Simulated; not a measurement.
Series: Si29H36 with surface Si-H replaced by Si-CH3. Isolated molecules, 0 K electronic values unless said otherwise. Each species was relaxed from one start; no search for lower structures was made at this level.

Level of theory: PBE0-D3(BJ)/def2-SVP // PBE-D3(BJ)/def2-SVP run with an electronic-structure code.

```
species                                                                                    dipole moment (D)  LUMO (eV)
-----------------------------------------------------------------------------------------  -----------------  ---------
0 of 12 monohydride sites (Si29H36 nanodot)                                                             0.00      -1.82
1 of 12 monohydride sites (Si29H35(CH3)1 nanodot, groups spread as far apart as possible)               1.00      -1.78
2 of 12 monohydride sites (Si29H34(CH3)2 nanodot, groups spread as far apart as possible)                  –      -1.75
4 of 12 monohydride sites (Si29H32(CH3)4 nanodot, groups spread as far apart as possible)               0.00          ?
6 of 12 monohydride sites (Si29H30(CH3)6 nanodot, groups spread as far apart as possible)               1.20          ?
```

### Question
What belongs in the gaps?

### Answer

- 4 of 12 monohydride sites (Si29H32(CH3)4 nanodot, groups spread as far apart as possible), LUMO (eV): -1.68
- 6 of 12 monohydride sites (Si29H30(CH3)6 nanodot, groups spread as far apart as possible), LUMO (eV): -1.61
